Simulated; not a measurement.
Values are calculated unless marked as measured or tabulated.
Sm+, 61 electrons, occupied as [Xe] 4f6 6s1. Level of theory: scalar-relativistic Kohn-Sham, PBE, spin-unpolarised, spherical densities, finite nucleus; Fermi nuclear charge, rms radius 5.0819 fm (a radial shooting solver on a logarithmic mesh with Libxc functionals).

Radial electron density D(r) = 4 pi r^2 rho(r):

| r (bohr) | D(r) (e/bohr) |
|---|---|
| 0.0008115 | 2.554 |
| 0.001109 | 4.295 |
| 0.001527 | 7.215 |
| 0.002086 | 11.74 |
| 0.00285 | 18.62 |
| 0.003893 | 28.52 |
| 0.005361 | 42.04 |
| 0.007324 | 57.51 |
| 0.01001 | 72.22 |
| 0.01367 | 81.32 |
| 0.01882 | 80.88 |
| 0.02572 | 74.27 |
| 0.03513 | 74.49 |
| 0.04838 | 91.55 |
| 0.0661 | 108.5 |
| 0.0903 | 99.23 |
| 0.1234 | 81.43 |
| 0.1699 | 91.37 |
| 0.2321 | 87.84 |
| 0.3171 | 48.85 |
| 0.4332 | 39.81 |
| 0.5966 | 43.78 |
| 0.815 | 24.95 |
| 1.113 | 12.70 |
| 1.521 | 8.391 |
| 2.095 | 3.575 |
| 2.862 | 1.030 |
| 3.91 | 0.3954 |
| 5.384 | 0.1332 |
| 7.355 | 0.01902 |
| 10.05 | 0.0007370 |

D(r) has 4 maxima, at r = 0.0158, 0.0699, 0.196, 0.542 bohr, and minima at 0.0302, 0.129, 0.390 bohr, inside which lie 1.94, 11.18, 29.22 electrons.

Run time: the calculation behind this took 0.17 s (wall time) on one thread (processor not recorded).
